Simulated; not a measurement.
A structure relaxed at PBE0-D4/def2-TZVP, charge 0, multiplicity 1:

Cartesian coordinates in Å:
```
F -1.3553 1.2323 0.7257
C -0.9112 0.2190 -0.0466
F -1.9369 -0.1415 -0.8631
Ga 0.9227 0.0127 -0.7556
Sb -0.0353 -1.5781 1.0286
H 2.1685 0.5731 -1.4905
H 1.1474 -0.3175 1.4014
```

Q: Give its formula and SMILES.

A: CH2F2GaSb, `F[C]1(F)[GaH][SbH]1`.

Q: Summarise the bond lengths by kind.

A: 2 × C–F 1.349 to 1.360 Å; 1 × C–Ga 1.977 Å; 1 × C–Sb 2.270 Å; 1 × Ga–Sb 2.575 Å; 1 × Ga–H 1.551 Å; 1 × H–Sb 1.768 Å.

Computed with an electronic-structure code.

Wall-clock times of runs on this molecule (7 atoms): PBE0-D4/def2-TZVP relaxation, 92 s; PBE0-D4/def2-TZVP vibrational analysis, 2.5 min. They ran on 4 threads (processor not recorded). The program was a development build.
